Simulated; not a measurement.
All-electron atom: Cf X in [Hg] 5f7 6p2.

Calculated with a radial shooting solver on a logarithmic mesh with Libxc functionals: scalar-relativistic Kohn-Sham, SCAN, spin-polarised, spherical densities, finite nucleus; open shells are filled with parallel spins first (spin-orbit coupling, left out, can overturn this in heavy ions); meta-GGA in the generalised Kohn-Sham scheme; Fermi nuclear charge, rms radius 5.84 fm (estimated from 0.836 A^(1/3) + 0.57 fm).

Energy parts (hartree):
part                       energy
total                 -32897.0063
kinetic                39773.5769
electron-nucleus      -83828.3932
Hartree                11684.6201
exchange-correlation    -526.8101

Orbitals (lengths in bohr, moments of r in powers of bohr; <r^-3> diverges for s and p1/2):
orbital	occ.	eigenvalue (hartree)	<r^-3>
1s up	1	-4989.262	-
1s down	1	-4989.258	-
2s up	1	-961.7401	-
2s down	1	-961.7338	-
2p up	3	-780.9725	62500
2p down	3	-780.9650	62500
3s up	1	-252.0581	-
3s down	1	-252.0171	-
3p up	3	-202.4451	15560
3p down	3	-202.3979	15560
3d up	5	-163.3558	1621
3d down	5	-163.3121	1621
4s up	1	-70.55060	-
4s down	1	-70.51569	-
4p up	3	-54.33195	4234
4p down	3	-54.30119	4232
4d up	5	-39.37804	408.0
4d down	5	-39.33911	407.9
4f up	7	-24.12359	93.40
4f down	7	-24.06286	93.42
5s up	1	-19.98131	-
5s down	1	-19.82927	-
5p up	3	-14.83324	1068
5p down	3	-14.64659	1078
5d up	5	-9.72608	88.25
5d down	5	-9.49553	89.42
5f up	7	-4.94585	12.77
6s up	1	-6.67689	-
6s down	1	-6.43727	-
6p up	2	-5.23498	233.5

The highest occupied level is 5f up at -134.58 eV. The electron density at the nucleus is 1.149e+07 e/bohr^3 (large components only). The spin density at the nucleus is -116.09 e/bohr^3 (1s -3.89, 2s -6.83, 3s -33.21, 4s 50.18, 5s -96.82, 6s -25.52).

Empty levels of this run are not shown, since the potential may be unsettled where no density lies.

The calculation behind this took 0.3 s (wall time) on one thread (processor not recorded).
